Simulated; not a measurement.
**Worked example: BH2F + C2H7InO → BH2(OH) + C2H6FIn**

Species: BH2F `BF`, singlet; C2H7InO `C[CH2][InH][OH]`, singlet; BH2(OH), singlet; C2H6FIn `C[CH2][InH][F]`, singlet. The partners trade F for OH: B–F and In–OH bonds give way to B–OH and In–F.

Shapes, held fixed at every level: PBE0-D4/def2-TZVP. Flexible molecules stand in one conformer, not always the lowest. Programs: an electronic-structure code. The zero-point and thermal change to 298 K, harmonic and unscaled (PBE0-D4/def2-TZVP), is +3.4 kJ/mol.

At CCSD(T)/def2-TZVPP; 1 Eh = 2625.50 kJ/mol:

| species | energy (Eh) |
| --- | --- |
| BH2F | -125.759518 |
| C2H7InO | -344.896165 |
| BH2(OH) | -101.752038 |
| C2H6FIn | -368.918688 |

Question: Work out ΔH(298 K) of the reaction at this level.

Answer: 
1. Products less reactants: (-101.752038) + (-368.918688) − [(-125.759518) + (-344.896165)] = -0.015043 Eh = -39.5 kJ/mol.
2. With the thermal change: -39.5 + (+3.4) = -36.1 kJ/mol.

Other levels give -49.9 (HF/def2-SVP) to -34.7 kJ/mol (MP2/def2-TZVPP). No measured value is set beside it here. For atoms past krypton def2 sets carry core potentials with scalar relativity. Correlated rows may include outer-core shells of In, which these sets cover unevenly.

Time and hardware: 24 timed runs behind this (inputs of 4 to 11 atoms) took 0.2 s to 5.8 min of wall time each (median 1.8 s), on 2 to 4 threads of Intel Xeon Platinum 8559C (where recorded). Some hosts were shared, so the times are rough. The program was a development build.
